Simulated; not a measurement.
Ag I, 47 electrons, occupied as [Kr] 4d10 6s1 (not the ground configuration). All-electron calculation, Dirac Kohn-Sham, SOGGA, spin-unpolarised, spherical densities, finite nucleus; Fermi nuclear charge, rms radius 4.5454 fm. Program: a radial shooting solver on a logarithmic mesh with Libxc functionals.

Unscreened Slater integrals over Kohn-Sham orbitals (eV). Large and small components are both included.

integral,value
"F0(6s1/2,6s1/2)",2.8167
"F0(6s1/2,4d5/2)",3.7294
"G2(6s1/2,4d5/2)",0.13159
"F0(6s1/2,4d3/2)",3.7317
"G2(6s1/2,4d3/2)",0.12837
"F0(6s1/2,4p3/2)",3.7674
"G1(6s1/2,4p3/2)",0.057995
"F0(4d5/2,4d5/2)",17.794
"F2(4d5/2,4d5/2)",8.6705
"F4(4d5/2,4d5/2)",5.6072
"F0(4d5/2,4d3/2)",17.933
"F2(4d5/2,4d3/2)",8.7427
"G2(4d5/2,4d3/2)",8.7381
"G4(4d5/2,4d3/2)",5.6536
"F0(4d5/2,4p3/2)",20.360
"F2(4d5/2,4p3/2)",9.8277
"G1(4d5/2,4p3/2)",12.312
"G3(4d5/2,4p3/2)",7.4791
"F0(4d3/2,4d3/2)",18.074
"F2(4d3/2,4d3/2)",8.8186
"F0(4d3/2,4p3/2)",20.560
"F2(4d3/2,4p3/2)",9.9748
"G1(4d3/2,4p3/2)",12.536
"G3(4d3/2,4p3/2)",7.6198
"F0(4p3/2,4p3/2)",24.208
"F2(4p3/2,4p3/2)",12.648

Timing: the run behind this needed 0.21 s of wall time on one thread of Intel Xeon Platinum 8259CL. The host was shared with other jobs, which can slow a run.
